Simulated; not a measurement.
Problem. Coulomb parameter of the 4f shell of neutral gadolinium in the model configuration [Xe] 4f7.5 5d1 6s1.5, as a second difference U = [E(n + 0.25) + E(n - 0.25) - 2 E(n)] / (0.25)^2 with all orbitals relaxed. "Bare": the charge of the atom changes with n. "Screened": the 6s shell takes up the change at fixed total charge, which measures U(4f,4f) + U(6s,6s) - 2 U(4f,6s). All-electron calculation, scalar-relativistic Kohn-Sham, PBE, spin-unpolarised, spherical densities, finite nucleus; Fermi nuclear charge, rms radius 5.1569 fm. Program: a radial shooting solver on a logarithmic mesh with Libxc functionals. Estimate both.

Solution. U(bare) = 11.880 eV, U(screened by 6s) = 5.978 eV, against the Slater integral F0(4f,4f) = 28.542 eV with frozen orbitals. The step up makes a negative ion, whose loosely bound charge lowers the bare value.

Cost: 5 timed runs behind this took 0.11 to 0.14 s of wall time each (median 0.11 s), on one thread (processor not recorded).
